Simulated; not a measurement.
Values are calculated unless marked as measured or tabulated.
Cu XVIII, 12 electrons, occupied as [Ne] 3s2 (the NIST ground configuration).

Level of theory: non-relativistic Kohn-Sham, r2SCAN, spin-polarised, spherical densities, point nucleus; meta-GGA in the generalised Kohn-Sham scheme (a radial shooting solver on a logarithmic mesh with Libxc functionals).

Energy parts (eV):
| part | energy |
|---|---|
| total | -40573.350 |
| kinetic | 40560.388 |
| electron-nucleus | -88272.611 |
| Hartree | 8450.749 |
| exchange-correlation | -1311.876 |

Orbitals (lengths in bohr, moments of r in powers of bohr; <r^-3> diverges for s and p1/2; r(max) is where P^2 peaks):
| orbital | occ. | eigenvalue (eV) | r(max) | <r^4> | <r^-3> |
|---|---|---|---|---|---|
| 1s | 2 | -9416.006 | 0.03489 | 0.00003585 | - |
| 2s | 2 | -1664.626 | 0.1983 | 0.007154 | - |
| 2p | 6 | -1538.649 | 0.1584 | 0.005093 | 692.6 |
| 3s | 2 | -609.5737 | 0.5587 | 0.2373 | - |

The highest occupied level is 3s at -609.57 eV. The density falls to 0.001 e/bohr^3 at r = 1.38 bohr. Virial ratio -V/T = 2.00032. The electron density at the nucleus is 1.679e+04 e/bohr^3.

Cost: the calculation behind this took 0.1 s of wall time on one thread (processor not recorded).
